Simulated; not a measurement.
# Nudged elastic band run: C3H5BFGa

Input file:

```yaml
crystal:
  periodic: [false, false, false]
  atoms:
    - { symbol: B, position_ang: [-1.635785, -0.152684, 1.966352] }
    - { symbol: Ga, position_ang: [0.170333, -0.470709, 0.964885] }
    - { symbol: F, position_ang: [0.9412, -2.045055, 1.265983] }
    - { symbol: C, position_ang: [1.256248, 0.570399, -0.360327] }
    - { symbol: C, position_ang: [0.606924, 0.335655, -1.638028] }
    - { symbol: C, position_ang: [0.004773, 0.095358, -2.665813] }
    - { symbol: H, position_ang: [-2.695509, -0.408243, 1.452792] }
    - { symbol: H, position_ang: [-1.651264, 0.302258, 3.08297] }
    - { symbol: H, position_ang: [2.285032, 0.176945, -0.346475] }
    - { symbol: H, position_ang: [1.284342, 1.643234, -0.110429] }
    - { symbol: H, position_ang: [-0.500995, -0.104259, -3.591311] }
basis:
  gaussian: { orbitals: def2-SVP }
hamiltonian:
  xc: b3lyp
neb:
  order_check: false
  images: 9
  f_tol: 0.05
  max_iterations: 56
  final_atoms:
    - { symbol: B, position_ang: [-1.70263404, -0.38749667, 1.64878167] }
    - { symbol: Ga, position_ang: [0.33435318, -0.29271638, 1.18583969] }
    - { symbol: F, position_ang: [1.46399721, -0.59128082, 2.52792934] }
    - { symbol: C, position_ang: [1.3527396, 0.07406207, -0.49781662] }
    - { symbol: C, position_ang: [0.47696958, 0.38336984, -1.61189976] }
    - { symbol: C, position_ang: [-0.29800597, 0.63760158, -2.5115054] }
    - { symbol: H, position_ang: [-2.31375223, -1.42376646, 1.57343841] }
    - { symbol: H, position_ang: [-2.3081493, 0.59194918, 2.00612294] }
    - { symbol: H, position_ang: [1.97359824, -0.81663452, -0.69855243] }
    - { symbol: H, position_ang: [2.04919449, 0.90229084, -0.27903389] }
    - { symbol: H, position_ang: [-0.96301177, 0.86552034, -3.32270496] }
  initial_path:
    images:
      - { positions_ang: [[-1.635785, -0.152684, 1.966352], [0.170333, -0.470709, 0.964885], [0.9412, -2.045055, 1.265983], [1.256248, 0.570399, -0.360327], [0.606924, 0.335655, -1.638028], [0.004773, 0.095358, -2.665813], [-2.695509, -0.408243, 1.452792], [-1.651264, 0.302258, 3.08297], [2.285032, 0.176945, -0.346475], [1.284342, 1.643234, -0.110429], [-0.500995, -0.104259, -3.591311]] }
      - { positions_ang: [[-1.62956984, -0.19373775, 1.77813054], [0.29230523, -0.45421168, 1.0747323], [0.80711595, -2.0850536, 1.42475883], [1.33812294, 0.60823917, -0.40508574], [0.55203332, 0.36143638, -1.56117281], [-0.13493503, 0.12204619, -2.4918195], [-2.47890824, -0.50911507, 1.15271353], [-1.48224583, 0.34294296, 2.70366474], [2.1864255, 0.15702501, -0.21854474], [1.33892849, 1.67760245, -0.11288305], [-0.7239735, -0.08427508, -3.32389511]] }
      - { positions_ang: [[-1.62335468, -0.2347915, 1.58990909], [0.41427746, -0.43771435, 1.18457961], [0.6730319, -2.12505221, 1.58353466], [1.41999789, 0.64607935, -0.44984447], [0.49714263, 0.38721777, -1.48431763], [-0.27464305, 0.14873437, -2.317826], [-2.26230748, -0.60998713, 0.85263507], [-1.31322767, 0.38362792, 2.32435948], [2.08781901, 0.13710503, -0.09061449], [1.39351499, 1.7119709, -0.11533709], [-0.946952, -0.06429115, -3.05647922]] }
      - { positions_ang: [[-1.61713952, -0.27584524, 1.40168763], [0.53624969, -0.42121703, 1.29442691], [0.53894785, -2.16505081, 1.74231048], [1.50187283, 0.68391952, -0.49460321], [0.44225195, 0.41299915, -1.40746244], [-0.41435108, 0.17542256, -2.1438325], [-2.04570672, -0.7108592, 0.5525566], [-1.1442095, 0.42431288, 1.94505422], [1.98921251, 0.11718504, 0.03731577], [1.44810148, 1.74633936, -0.11779114], [-1.1699305, -0.04430723, -2.78906333]] }
      - { positions_ang: [[-1.61092436, -0.31689899, 1.21346618], [0.65822192, -0.4047197, 1.40427421], [0.4048638, -2.20504942, 1.90108631], [1.58374777, 0.7217597, -0.53936194], [0.38736126, 0.43878054, -1.33060725], [-0.5540591, 0.20211075, -1.969839], [-1.82910596, -0.81173127, 0.25247814], [-0.97519134, 0.46499784, 1.56574896], [1.89060601, 0.09726505, 0.16524602], [1.50268798, 1.78070781, -0.12024519], [-1.39290899, -0.0243233, -2.52164744]] }
      - { positions_ang: [[-1.6047092, -0.35795274, 1.02524472], [0.78019415, -0.38822238, 1.51412152], [0.27077975, -2.24504802, 2.05986214], [1.66562272, 0.75959987, -0.58412068], [0.33247058, 0.46456192, -1.25375206], [-0.69376713, 0.22879893, -1.7958455], [-1.61250519, -0.91260333, -0.04760033], [-0.80617317, 0.5056828, 1.1864437], [1.79199952, 0.07734507, 0.29317628], [1.55727447, 1.81507626, -0.12269924], [-1.61588749, -0.00433938, -2.25423155]] }
      - { positions_ang: [[-1.62429417, -0.36386152, 1.14995211], [0.69102596, -0.36912118, 1.44846515], [0.50942324, -1.91429458, 2.15347558], [1.60304609, 0.62249231, -0.56685986], [0.36137038, 0.4483235, -1.3253816], [-0.6146149, 0.31055946, -1.93897748], [-1.7527546, -1.01483596, 0.27660742], [-1.1065684, 0.52293608, 1.35037955], [1.82831926, -0.10145085, 0.09483054], [1.65565847, 1.63251918, -0.15396617], [-1.48531235, 0.16963256, -2.46792623]] }
      - { positions_ang: [[-1.64387913, -0.36977031, 1.2746595], [0.60185776, -0.35001998, 1.38280878], [0.74806673, -1.58354114, 2.24708902], [1.54046947, 0.48538475, -0.54959905], [0.39027018, 0.43208509, -1.39701114], [-0.53546266, 0.39231999, -2.08210946], [-1.89300401, -1.11706858, 0.60081517], [-1.40696362, 0.54018935, 1.5143154], [1.86463901, -0.28024677, -0.10351521], [1.75404248, 1.44996209, -0.1852331], [-1.3547372, 0.34360451, -2.68162092]] }
      - { positions_ang: [[-1.6634641, -0.3756791, 1.39936689], [0.51268957, -0.33091878, 1.31715242], [0.98671022, -1.2527877, 2.34070246], [1.47789285, 0.34827719, -0.53233824], [0.41916998, 0.41584667, -1.46864068], [-0.45631043, 0.47408052, -2.22524144], [-2.03325342, -1.21930121, 0.92502292], [-1.70735885, 0.55744263, 1.67825124], [1.90095875, -0.45904269, -0.30186095], [1.85242648, 1.26740501, -0.21650003], [-1.22416206, 0.51757645, -2.8953156]] }
      - { positions_ang: [[-1.68304907, -0.38158788, 1.52407428], [0.42352137, -0.31181758, 1.25149605], [1.22535371, -0.92203426, 2.4343159], [1.41531623, 0.21116963, -0.51507743], [0.44806978, 0.39960825, -1.54027022], [-0.3771582, 0.55584105, -2.36837342], [-2.17350282, -1.32153383, 1.24923067], [-2.00775407, 0.5746959, 1.84218709], [1.9372785, -0.6378386, -0.50020669], [1.95081049, 1.08484793, -0.24776696], [-1.09358692, 0.69154839, -3.10901028]] }
      - { positions_ang: [[-1.70263404, -0.38749667, 1.64878167], [0.33435318, -0.29271638, 1.18583969], [1.46399721, -0.59128082, 2.52792934], [1.3527396, 0.07406207, -0.49781662], [0.47696958, 0.38336984, -1.61189976], [-0.29800597, 0.63760158, -2.5115054], [-2.31375223, -1.42376646, 1.57343841], [-2.3081493, 0.59194918, 2.00612294], [1.97359824, -0.81663452, -0.69855243], [2.04919449, 0.90229084, -0.27903389], [-0.96301177, 0.86552034, -3.32270496]] }
```

Launched with:

```bash
$ dft run input.yaml --threads 2 --pin off --max-ram 3072MiB --backend cpu --events-out ev --progress --plain --runs-dir out
```

Output, in part (warnings, iteration lines):

```
NEB end point (image 0): max|allowed force component| = 8.257e-3 eV/Å (the criterion of neb.relax_end_points is 1.000e-2)
NEB end point (image 10): max|allowed force component| = 1.351e-2 eV/Å (the criterion of neb.relax_end_points is 1.000e-2)
NEB iter   1: max|band force component| = 1.376e1 eV/Å  barrier→ = 7.6269 eV  barrier← = 7.6467 eV  Δτ_max = 0.2000 Å  (379 SCF iters)
NEB iter   2: max|band force component| = 5.525e0 eV/Å  barrier→ = 5.6430 eV  barrier← = 5.6628 eV  Δτ_max = 0.2000 Å  (353 SCF iters)
NEB iter   3: max|band force component| = 3.219e0 eV/Å  barrier→ = 4.9764 eV  barrier← = 4.9962 eV  Δτ_max = 0.2000 Å  (337 SCF iters)
NEB iter   4: max|band force component| = 1.713e0 eV/Å  barrier→ = 4.1725 eV  barrier← = 4.1923 eV  Δτ_max = 0.2000 Å  (314 SCF iters)
NEB iter   5: max|band force component| = 2.566e0 eV/Å  barrier→ = 3.3130 eV  barrier← = 3.3328 eV  Δτ_max = 0.1011 Å  (317 SCF iters)
NEB iter   6: max|band force component| = 2.715e0 eV/Å  barrier→ = 2.5278 eV  barrier← = 2.5476 eV  Δτ_max = 0.0506 Å  (305 SCF iters)
NEB iter   7: max|band force component| = 3.123e0 eV/Å  barrier→ = 2.1884 eV  barrier← = 2.2082 eV  Δτ_max = 0.1013 Å  (299 SCF iters)
NEB iter   8: max|band force component| = 3.882e0 eV/Å  barrier→ = 1.5914 eV  barrier← = 1.6112 eV  Δτ_max = 0.1993 Å  (298 SCF iters)
NEB iter   9: max|band force component| = 3.325e0 eV/Å  barrier→ = 0.8758 eV  barrier← = 0.8955 eV  Δτ_max = 0.1996 Å  (296 SCF iters)
NEB iter  10: max|band force component| = 1.999e0 eV/Å  barrier→ = 0.1885 eV  barrier← = 0.2083 eV  Δτ_max = 0.2000 Å  (307 SCF iters)
NEB iter  11: max|band force component| = 1.033e0 eV/Å  barrier→ = 0.0782 eV  barrier← = 0.0980 eV  Δτ_max = 0.2000 Å  (292 SCF iters)
NEB iter  12: max|band force component| = 2.474e0 eV/Å  barrier→ = 0.0704 eV  barrier← = 0.0902 eV  Δτ_max = 0.0998 Å  (301 SCF iters)
NEB iter  13: max|band force component| = 9.589e-1 eV/Å  barrier→ = 0.0546 eV  barrier← = 0.0743 eV  Δτ_max = 0.1986 Å  (290 SCF iters)
NEB iter  14: max|band force component| = 6.859e-1 eV/Å  barrier→ = 0.1789 eV  barrier← = 0.1987 eV  Δτ_max = 0.1989 Å  (295 SCF iters)
NEB iter  15: max|band force component| = 7.904e-1 eV/Å  barrier→ = 0.1991 eV  barrier← = 0.2188 eV  Δτ_max = 0.1006 Å  (294 SCF iters)
NEB iter  16: max|band force component| = 9.543e-1 eV/Å  barrier→ = 0.1535 eV  barrier← = 0.1732 eV  Δτ_max = 0.0510 Å  (292 SCF iters)
NEB iter  17: max|band force component| = 1.158e0 eV/Å  barrier→ = 0.1193 eV  barrier← = 0.1391 eV  Δτ_max = 0.0507 Å  (288 SCF iters)
NEB iter  18: max|band force component| = 1.260e0 eV/Å  barrier→ = 0.0918 eV  barrier← = 0.1116 eV  Δτ_max = 0.1013 Å  (291 SCF iters)
NEB iter  19: max|band force component| = 1.195e0 eV/Å  barrier→ = 0.0866 eV  barrier← = 0.1063 eV  Δτ_max = 0.1019 Å  (286 SCF iters)
NEB iter  20: max|band force component| = 1.242e0 eV/Å  barrier→ = 0.0672 eV  barrier← = 0.0869 eV  Δτ_max = 0.1002 Å  (289 SCF iters)
NEB iter  21: max|band force component| = 1.159e0 eV/Å  barrier→ = 0.0559 eV  barrier← = 0.0756 eV  Δτ_max = 0.2000 Å  (285 SCF iters)
NEB iter  22: max|band force component| = 1.409e0 eV/Å  barrier→ = 0.0495 eV  barrier← = 0.0692 eV  Δτ_max = 0.1001 Å  (300 SCF iters)
NEB iter  23: max|band force component| = 7.698e-1 eV/Å  barrier→ = 0.0488 eV  barrier← = 0.0685 eV  Δτ_max = 0.2000 Å  (293 SCF iters)
NEB iter  24: max|band force component| = 1.260e0 eV/Å  barrier→ = 0.1706 eV  barrier← = 0.1903 eV  Δτ_max = 0.1001 Å  (295 SCF iters)
NEB iter  25: max|band force component| = 1.246e0 eV/Å  barrier→ = 0.2349 eV  barrier← = 0.2547 eV  Δτ_max = 0.1033 Å  (283 SCF iters)
NEB iter  26: max|band force component| = 8.026e-1 eV/Å  barrier→ = 0.1867 eV  barrier← = 0.2064 eV  Δτ_max = 0.1001 Å  (277 SCF iters)
NEB iter  27: max|band force component| = 9.516e-1 eV/Å  barrier→ = 0.1524 eV  barrier← = 0.1721 eV  Δτ_max = 0.0510 Å  (284 SCF iters)
NEB iter  28: max|band force component| = 7.794e-1 eV/Å  barrier→ = 0.1169 eV  barrier← = 0.1366 eV  Δτ_max = 0.0496 Å  (268 SCF iters)
NEB iter  29: max|band force component| = 6.949e-1 eV/Å  barrier→ = 0.0834 eV  barrier← = 0.1032 eV  Δτ_max = 0.0507 Å  (288 SCF iters)
NEB iter  30: max|band force component| = 9.327e-1 eV/Å  barrier→ = 0.0608 eV  barrier← = 0.0806 eV  Δτ_max = 0.0502 Å  (283 SCF iters)
NEB iter  31: max|band force component| = 6.770e-1 eV/Å  barrier→ = 0.0518 eV  barrier← = 0.0716 eV  Δτ_max = 0.0819 Å  (280 SCF iters)
NEB iter  32: max|band force component| = 7.745e-1 eV/Å  barrier→ = 0.0501 eV  barrier← = 0.0698 eV  Δτ_max = 0.1996 Å  (273 SCF iters)
NEB iter  33: max|band force component| = 1.199e0 eV/Å  barrier→ = 0.0770 eV  barrier← = 0.0967 eV  Δτ_max = 0.0993 Å  (302 SCF iters)
NEB iter  34: max|band force component| = 9.366e-1 eV/Å  barrier→ = 0.2425 eV  barrier← = 0.2622 eV  Δτ_max = 0.1014 Å  (295 SCF iters)
NEB iter  35: max|band force component| = 6.857e-1 eV/Å  barrier→ = 0.3563 eV  barrier← = 0.3760 eV  Δτ_max = 0.1003 Å  (290 SCF iters)
NEB iter  36: max|band force component| = 8.913e-1 eV/Å  barrier→ = 0.2853 eV  barrier← = 0.3051 eV  Δτ_max = 0.0501 Å  (298 SCF iters)
NEB iter  37: max|band force component| = 6.254e-1 eV/Å  barrier→ = 0.1986 eV  barrier← = 0.2184 eV  Δτ_max = 0.0504 Å  (284 SCF iters)
NEB iter  38: max|band force component| = 9.251e-1 eV/Å  barrier→ = 0.1021 eV  barrier← = 0.1219 eV  CI = image 6  Δτ_max = 0.0501 Å  (277 SCF iters)
NEB iter  39: max|band force component| = 8.460e-1 eV/Å  barrier→ = 0.0480 eV  barrier← = 0.0678 eV  CI = image 6  Δτ_max = 0.1001 Å  (285 SCF iters)
NEB iter  40: max|band force component| = 5.155e-1 eV/Å  barrier→ = 0.0544 eV  barrier← = 0.0742 eV  CI = image 6  Δτ_max = 0.0993 Å  (273 SCF iters)
NEB iter  41: max|band force component| = 7.778e-1 eV/Å  barrier→ = 0.0476 eV  barrier← = 0.0673 eV  CI = image 8  Δτ_max = 0.0504 Å  (273 SCF iters)
NEB iter  42: max|band force component| = 6.263e-1 eV/Å  barrier→ = 0.0484 eV  barrier← = 0.0682 eV  CI = image 8  Δτ_max = 0.1004 Å  (271 SCF iters)
NEB iter  43: max|band force component| = 5.318e-1 eV/Å  barrier→ = 0.0484 eV  barrier← = 0.0682 eV  CI = image 8  Δτ_max = 0.1842 Å  (272 SCF iters)
NEB iter  44: max|band force component| = 1.250e0 eV/Å  barrier→ = 0.0837 eV  barrier← = 0.1034 eV  CI = image 7  Δτ_max = 0.0946 Å  (278 SCF iters)
NEB iter  45: max|band force component| = 1.387e0 eV/Å  barrier→ = 0.1302 eV  barrier← = 0.1500 eV  CI = image 7  Δτ_max = 0.0948 Å  (295 SCF iters)
NEB iter  46: max|band force component| = 1.106e0 eV/Å  barrier→ = 0.0760 eV  barrier← = 0.0957 eV  CI = image 7  Δτ_max = 0.1867 Å  (294 SCF iters)
NEB iter  47: max|band force component| = 1.378e0 eV/Å  barrier→ = 0.0520 eV  barrier← = 0.0718 eV  CI = image 7  Δτ_max = 0.0962 Å  (285 SCF iters)
NEB iter  48: max|band force component| = 8.304e-1 eV/Å  barrier→ = 0.0711 eV  barrier← = 0.0909 eV  CI = image 7  Δτ_max = 0.0472 Å  (295 SCF iters)
NEB iter  49: max|band force component| = 7.036e-1 eV/Å  barrier→ = 0.0736 eV  barrier← = 0.0934 eV  CI = image 7  Δτ_max = 0.0472 Å  (266 SCF iters)
NEB iter  50: max|band force component| = 5.425e-1 eV/Å  barrier→ = 0.0720 eV  barrier← = 0.0917 eV  CI = image 7  Δτ_max = 0.0473 Å  (273 SCF iters)
NEB iter  51: max|band force component| = 3.473e-1 eV/Å  barrier→ = 0.0633 eV  barrier← = 0.0831 eV  CI = image 7  Δτ_max = 0.0471 Å  (271 SCF iters)
NEB iter  52: max|band force component| = 4.311e-1 eV/Å  barrier→ = 0.0551 eV  barrier← = 0.0749 eV  CI = image 7  Δτ_max = 0.0860 Å  (277 SCF iters)
NEB iter  53: max|band force component| = 5.511e-1 eV/Å  barrier→ = 0.0513 eV  barrier← = 0.0711 eV  CI = image 7  Δτ_max = 0.0927 Å  (283 SCF iters)
NEB iter  54: max|band force component| = 5.635e-1 eV/Å  barrier→ = 0.0498 eV  barrier← = 0.0696 eV  CI = image 7  Δτ_max = 0.0949 Å  (254 SCF iters)
NEB iter  55: max|band force component| = 5.964e-1 eV/Å  barrier→ = 0.0490 eV  barrier← = 0.0687 eV  CI = image 7  Δτ_max = 0.0931 Å  (246 SCF iters)
NEB iter  56: max|band force component| = 5.451e-1 eV/Å  barrier→ = 0.0485 eV  barrier← = 0.0683 eV  CI = image 7  Δτ_max = 0.1822 Å  (262 SCF iters)
Error: NEB band did not converge after 56 iterations: max|band force component| = 5.45e-1 eV/Å (threshold 5.0e-2); raise `neb.max_iterations` in a new run, which can start from the last band evaluated (`neb.initial_path`, with `crystal.atoms` and `neb.final_atoms` set to its first and last images), …
```

The run ended unconverged. The band didn't meet its force threshold, so its energies are provisional: the largest band force was still 0.55 eV/Å, and over the last iterations the top stayed at 0.05 eV. Inner images lie below an end point, which means an intermediate or an end that isn't the lowest structure nearby.

Final band (atoms are numbered from 1 in the order of the input):

```csv
image,path coordinate (Å),energy (eV),dihedral F3–Ga2–C4–H10 (°)
0,0.00,0.000,-142
1,1.16,0.000,-114
2,2.32,-0.011,-84
3,3.48,-0.019,-56
4,4.63,0.020,-61
5,5.79,0.035,-62
6,6.95,-0.687,-48
7,8.23,0.049,-59
8,8.95,0.025,-57
9,9.66,-0.007,-56
10,10.37,-0.020,-54
```

Time of the run: 27 min on 2 threads of Intel(R) Xeon(R) Platinum 8375C CPU @ 2.90GHz (Ice Lake), on a shared host, peak memory 0.4 GiB.
